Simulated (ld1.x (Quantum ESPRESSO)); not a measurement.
**Cu: PAW pseudisation with Wu–Cohen, scalar-relativistic reference atom.**

ld1.x (Quantum ESPRESSO) 7.5 input, shortened:

```
&input
   title='Cu', zed=29., rel=1, dft='WC', iswitch=3,
   config='[Ar] 3d9 4s2 4p0'
 /
 &inputp
   pseudotype=3, lpaw=.true., tm=.true., lloc=-1, rcloc=2.85,
   nlcc=.true., new_core_ps=.true., rcore=0.80,
   which_augfun='PSQ', rmatch_augfun_nc=.true.
 /
6
4S  1  0   2.00   0.00  1.50  2.00  0.0
4S  1  0   0.00   2.20  1.50  2.00  0.0
4P  2  1   0.00   0.00  2.95  3.45  0.0
4P  2  1   0.00   2.20  2.95  3.45  0.0
3D  3  2   9.00   0.00  0.80  0.90  0.0
3D  3  2   0.00  -1.25  0.80  0.90  0.0
 &test
   configts(1)='3d9 4s2 4p0'
 /
```

All-electron outer shells of the reference configuration (Wu–Cohen, scalar-relativistic, ld1.x):

| shell | level (eV) | outermost node (bohr) | outermost maximum (bohr) |
| --- | --- | --- | --- |
| 3s | -119.77 | 0.29 | 0.61 |
| 3p | -77.23 | 0.26 | 0.62 |
| 3d | -9.55 | – | 0.60 |
| 4s | -5.85 | 0.88 | 2.16 |
| 4p | -1.12 | 0.96 | 3.07 |

Q: Does the generator finish with these settings?

A: Yes, a potential is produced and its reference levels are reproduced.

Q: Estimate the cutoffs (Ry, on a coarse ladder) from which the occupation-weighted sum of valence levels, in a spherical-Bessel basis at the reference potential, stays within 10 and 1 mRy of its value at 400 Ry.

A: 180 Ry and 300 Ry.

Q: Does the potential have ghost states?

A: No extra level below or beside the all-electron valence levels (s, p, d, f tested).

Q: Is the overlap operator S = 1 + Σ q|β⟩⟨β| positive definite (Bessel basis up to 400 Ry)?

A: Yes: its lowest eigenvalue is 0.61 (s channel).

Q: Which valence shell sets the plane-wave cutoff?

A: 3d: its level needs 200 Ry to come within 1 mRy, against 8 Ry for 4s.

Q: Tests: 3d10 4s1 4p0; 3d10 4s0 4p0; 3d9 4s0 4p0; 3d8 4s0 4p0; 3d10 4s0 4p1; 3d9 4s1 4p1; 3d10 4s0.5 4p0. Which has the largest error in its energy relative to the reference configuration, and how large is it?

A: 3d8 4s0 4p0, with -252 meV (all-electron minus pseudo) on +66.48 eV.

Run time: the run behind this took 3.2 s (wall time) on one thread (processor not recorded).
